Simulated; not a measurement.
Q: Coulomb parameter of the 5f shell of the fermium ion Fm3+ in the model configuration [Rn] 5f9.5 7s1.5, as a second difference U = [E(n + 0.5) + E(n - 0.5) - 2 E(n)] / (0.5)^2 with all orbitals relaxed. "Bare": the charge of the atom changes with n. "Screened": the 7s shell takes up the change at fixed total charge, which measures U(5f,5f) + U(7s,7s) - 2 U(5f,7s). Calculated with a radial shooting solver on a logarithmic mesh with Libxc functionals: scalar-relativistic Kohn-Sham, PBE, spin-unpolarised, spherical densities, point nucleus. Estimate both.

A: U(bare) = 16.820 eV, U(screened by 7s) = 5.263 eV, against the Slater integral F0(5f,5f) = 24.374 eV with frozen orbitals.

Run times: 5 timed runs behind this took 0.2 s of wall time each, on one thread of Arm Neoverse V2. The hosts were shared with other jobs, which can slow a run.
